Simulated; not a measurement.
The numbers below are computed, except where a source is named.
Rf4+, 100 electrons, occupied as [Rn] 5f14 (the NIST ground configuration).

Level of theory: non-relativistic Kohn-Sham, TPSS, spin-polarised, spherical densities, point nucleus; meta-GGA in the generalised Kohn-Sham scheme; relativity is left out, which matters for an element this heavy (a radial shooting solver on a logarithmic mesh with Libxc functionals).

Energy parts (eV):
part                       energy
total                  -934389.28
kinetic                 934225.53
electron-nucleus      -2213612.54
Hartree                 359454.24
exchange-correlation    -14456.50

Orbitals (lengths in bohr, moments of r in powers of bohr):
| orbital | occ. | eigenvalue (eV) | <r^4> | <r> | <1/r> |
|---|---|---|---|---|---|
| 1s | 2 | -129682.0 | 1.997e-07 | 0.01452 | 103.5 |
| 2s | 2 | -23081.54 | 0.00003063 | 0.06051 | 24.66 |
| 2p | 6 | -22420.21 | 0.00001886 | 0.05096 | 24.71 |
| 3s | 2 | -6078.901 | 0.0009479 | 0.1492 | 9.820 |
| 3p | 6 | -5747.267 | 0.0008124 | 0.1411 | 9.790 |
| 3d | 10 | -5129.692 | 0.0005051 | 0.1217 | 9.756 |
| 4s | 2 | -1659.290 | 0.01670 | 0.3114 | 4.562 |
| 4p | 6 | -1499.308 | 0.01674 | 0.3091 | 4.491 |
| 4d | 10 | -1200.013 | 0.01632 | 0.3014 | 4.357 |
| 4f | 14 | -780.6427 | 0.01410 | 0.2813 | 4.162 |
| 5s | 2 | -398.7460 | 0.2615 | 0.6234 | 2.191 |
| 5p | 6 | -331.9532 | 0.3035 | 0.6429 | 2.104 |
| 5d | 10 | -212.4793 | 0.4410 | 0.6933 | 1.913 |
| 5f | 14 | -67.2576 | 1.504 | 0.8764 | 1.490 |
| 6s | 2 | -85.8881 | 6.420 | 1.384 | 0.9296 |
| 6p | 6 | -66.4686 | 9.699 | 1.523 | 0.8376 |

The highest occupied level is 6p at -66.469 eV. For comparison, the ionisation energy in NIST's Atomic Spectra Database is 64 eV (theoretical). In exact Kohn-Sham theory the highest level is minus the ionisation energy, but local and semilocal functionals leave it too shallow, through self-interaction and a potential that decays too fast; potentials with the right tail come closer. The density falls to 0.001 e/bohr^3 at r = 3.14 bohr. Virial ratio -V/T = 2.00018. Summed over all electrons, <r^2> = 45.17 bohr^2, which gives a Langevin (diamagnetic) susceptibility term of -35.8 x 10^-6 cm^3/mol. The electron density at the nucleus is 8.154e+05 e/bohr^3.

The calculation behind this needed 0.25 s of wall time on one thread (processor not recorded).
